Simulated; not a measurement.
A nudged elastic band was laid between two geometries of CH7BFN (11 atoms, charge 0, multiplicity 1).

The calculation used an electronic-structure code, RKS PBE-D4/def2-SVP.

| Item | Value |
| --- | --- |
| movable images | 9 |
| climbing image | yes |
| spring | 5.0 eV/Å² |
| optimiser | quadratic models (default) |
| start path | straight line |
| force threshold | 0.03 eV/Å |
| iteration limit | 60 |
| end points | relaxed |

First end point:

```xyz
11
Properties=species:S:1:pos:R:3
B -0.061 -0.302 0.427
C 0.076 0.367 1.884
H -0.827 0.209 2.518
H 0.960 0.013 2.458
H 0.195 1.466 1.780
H 0.949 -0.250 -0.295
F -1.248 0.029 -0.259
N -0.252 -1.955 0.674
H -0.438 -2.426 -0.223
H 0.585 -2.381 1.097
H -1.056 -2.134 1.296
```

Last end point:

```xyz
11
Properties=species:S:1:pos:R:3
B 0.648 -0.406 -0.458
C -0.732 -0.231 2.847
H -1.623 -0.258 3.502
H 0.153 0.066 3.442
H -0.887 0.496 2.029
H 1.829 -0.121 -0.372
F -0.265 0.587 -0.513
N 0.219 -1.739 -0.502
H -0.766 -2.003 -0.568
H 0.866 -2.524 -0.460
H -0.558 -1.232 2.410
```

Which bonds break or form, and what moves?

Bonds broken: B1–C2, N8–H11. Bonds formed: C2–H11. CH7BFN becomes BFH3N + CH4.

What energy profile does the band end with?

It converged. The highest image is number 4 of 0 to 10, 151.4 kJ/mol above the first end and 194.8 kJ/mol above the last; the last end lies 43.4 kJ/mol below the first. Another band between the same ends (9 images) ends at a top of the same energy, where a vibrational analysis finds 1 clearly imaginary mode. The orbitals stay closed-shell, which can raise the energy where a bond breaks towards radicals; this wasn't checked here.

| image | path coordinate (Å) | energy (kJ/mol) | B1–C2 (Å) | N8–H11 (Å) | C2–H11 (Å) |
| --- | --- | --- | --- | --- | --- |
| 0 | 0.00 | 0.0 | 1.61 | 1.03 | 2.81 |
| 1 | 0.70 | 2.5 | 1.61 | 1.03 | 2.69 |
| 2 | 1.40 | 5.7 | 1.61 | 1.03 | 2.62 |
| 3 | 2.10 | 39.5 | 1.64 | 1.03 | 2.02 |
| 4 | 2.81 | 151.4 | 1.86 | 1.35 | 1.38 |
| 5 | 3.37 | 56.9 | 2.29 | 1.81 | 1.13 |
| 6 | 3.93 | -15.2 | 2.71 | 2.19 | 1.10 |
| 7 | 4.50 | -36.6 | 3.07 | 2.50 | 1.10 |
| 8 | 5.06 | -41.9 | 3.39 | 2.77 | 1.11 |
| 9 | 5.63 | -43.0 | 3.52 | 2.94 | 1.11 |
| 10 | 6.19 | -43.4 | 3.59 | 3.06 | 1.11 |

What is the geometry of the highest image?


```xyz
11
Properties=species:S:1:pos:R:3
B 0.097 -0.403 0.307
C -0.255 0.051 2.075
H -1.280 -0.089 2.481
H 0.497 -0.127 2.872
H -0.164 1.119 1.797
H 1.250 -0.033 0.122
F -0.904 0.174 -0.443
N -0.033 -1.968 0.421
H -0.935 -2.341 0.107
H 0.747 -2.544 0.094
H -0.134 -1.204 1.525
```

Time of the run: 3.8 min on 2 threads of Intel(R) Xeon(R) Platinum 8488C (Sapphire Rapids) (shared host), peak memory 0.15 GiB.
